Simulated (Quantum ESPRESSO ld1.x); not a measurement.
Task: Species: Am. Configuration: [Rn] 5f7 6d2 (not the ground configuration). Calculated with ld1.x of Quantum ESPRESSO 7.5: scalar-relativistic Kohn-Sham, LDA (Slater exchange, Perdew-Wang correlation), spin-polarised, spherical densities, point nucleus; open shells are filled with parallel spins first. Some entries of the table are withheld. Estimate them.

orbital,occ.,eigenvalue (eV),<r> (bohr),r(max) (bohr)
1s down,1,-125567.302,0.01299,0.0076
1s up,1,-125567.298,0.01299,0.0076
2s up,1,-23768.183,0.05455,0.046
2s down,1,-23768.130,0.05455,0.046
2p up,3,-19502.069,0.05133,0.040
2p down,3,-19502.022,0.05133,0.040
3s up,1,-6060.691,0.1409,0.130
3s down,1,-6059.997,0.1409,0.130
3p up,3,-4886.789,0.1459,0.134
3p down,3,-4886.068,0.1459,0.134
3d up,5,-3922.424,0.1329,0.110
3d down,5,-3921.837,0.1329,0.110
4s up,1,-1570.384,0.3040,0.289
4s down,1,-1569.858,0.3040,0.289
4p up,3,-1187.686,0.3291,0.310
4p down,3,-1187.199,0.3291,0.310
4d up,5,-821.583,0.3408,0.313
4d down,5,-821.048,0.3407,0.313
4f up,7,-439.648,0.3340,0.271
4f down,7,-438.903,0.3338,0.271
5s up,1,-352.722,0.6259,0.598
5s down,1,-350.380,0.6245,0.593
5p up,3,-232.397,0.7072,0.664
5p down,3,-229.448,0.7053,0.664
5d up,5,-111.095,0.8254,0.748
5d down,5,-107.586,0.8228,0.748
6s up,1,(1),1.382,(2)
6s down,1,(3),1.392,(4)
6p up,3,-22.882,1.746,(5)
6p down,3,-19.920,1.776,(6)
5f up,7,-2.712,1.365,0.959
6d up,2,-1.338,3.825,2.50
6d down,0,-0.073,7.043,2.89

Result: 
(1) 6s up eigenvalue (eV): -51.043
(2) 6s up r(max) (bohr): 1.26
(3) 6s down eigenvalue (eV): -47.426
(4) 6s down r(max) (bohr): 1.27
(5) 6p up r(max) (bohr): 1.53
(6) 6p down r(max) (bohr): 1.54

Cost: the run behind this took 2.2 s of wall time on one thread (processor not recorded).
